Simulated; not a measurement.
A nudged elastic band was laid between two geometries of CH5BOS (9 atoms, charge 0, multiplicity 1).

These are results of RKS r2SCANh-D4/def2-SVP, not measurements.

* movable images: 5
* climbing image: yes
* spring: 5.0 eV/Å²
* optimiser: quadratic models (default)
* start path: through a guess of the saddle point
* force threshold: 0.05 eV/Å
* iteration limit: 60
* end points: relaxed

First end point:

```xyz
9
Properties=species:S:1:pos:R:3
B -0.852 -0.472 0.397
O 0.059 0.454 0.046
C 1.232 0.136 -0.671
S -2.329 0.009 1.316
H -2.029 1.324 1.378
H -0.724 -1.640 0.117
H 1.272 -0.934 -0.927
H 2.110 0.394 -0.062
H 1.262 0.729 -1.595
```

Last end point:

```xyz
9
Properties=species:S:1:pos:R:3
B -1.138 -0.740 0.606
O -0.382 0.379 -0.244
C 1.019 0.289 -0.569
S -2.158 -0.089 1.772
H -0.642 1.198 0.230
H -0.759 -1.801 0.179
H 1.164 -0.687 -1.041
H 1.628 0.362 0.342
H 1.267 1.088 -1.275
```

Q: Which bonds break or form, and what moves?

A: Bonds broken: S4–H5. Bonds formed: O2–H5.

Q: What energy profile does the band end with?

A: It converged. The highest image is number 5 of 0 to 6, 1.83 eV above the first end and 0.19 eV above the last; the last end lies 1.64 eV above the first. A vibrational analysis at the climbing image gives one clearly imaginary mode, 1145i cm⁻¹: a first-order saddle point. The orbitals stay closed-shell, which can raise the energy where a bond breaks towards radicals; this wasn't checked here.

```json
{"image": "0", "path coordinate (Å)": "0.00", "energy (eV)": "0.00", "S4–H5 (Å)": "1.35", "O2–H5 (Å)": "2.63"}
{"image": "1", "path coordinate (Å)": "0.47", "energy (eV)": "0.03", "S4–H5 (Å)": "1.35", "O2–H5 (Å)": "2.52"}
{"image": "2", "path coordinate (Å)": "0.94", "energy (eV)": "0.16", "S4–H5 (Å)": "1.35", "O2–H5 (Å)": "2.36"}
{"image": "3", "path coordinate (Å)": "1.41", "energy (eV)": "0.42", "S4–H5 (Å)": "1.35", "O2–H5 (Å)": "2.10"}
{"image": "4", "path coordinate (Å)": "1.88", "energy (eV)": "1.05", "S4–H5 (Å)": "1.42", "O2–H5 (Å)": "1.65"}
{"image": "5", "path coordinate (Å)": "2.34", "energy (eV)": "1.83", "S4–H5 (Å)": "1.80", "O2–H5 (Å)": "1.16"}
{"image": "6", "path coordinate (Å)": "2.92", "energy (eV)": "1.64", "S4–H5 (Å)": "2.52", "O2–H5 (Å)": "0.98"}
```

Q: What is the geometry of the highest image?

A: 
```xyz
9
Properties=species:S:1:pos:R:3
B -1.074 -0.731 0.518
O -0.360 0.312 -0.274
C 1.037 0.285 -0.590
S -2.015 0.182 1.640
H -0.887 1.000 0.497
H -0.845 -1.875 0.239
H 1.258 -0.671 -1.078
H 1.637 0.386 0.325
H 1.249 1.111 -1.277
```

Q: What are the harmonic wavenumbers there?

A: 1145i, 103, 144, 280, 512, 783, 824, 885, 961, 1075, 1146, 1180, 1218, 1456, 1476, 1489, 1867, 2693, 3072, 3187, 3214 cm⁻¹.

The run took 3.8 min on 2 threads of Arm Neoverse V1 (shared host), peak memory 0.19 GiB.
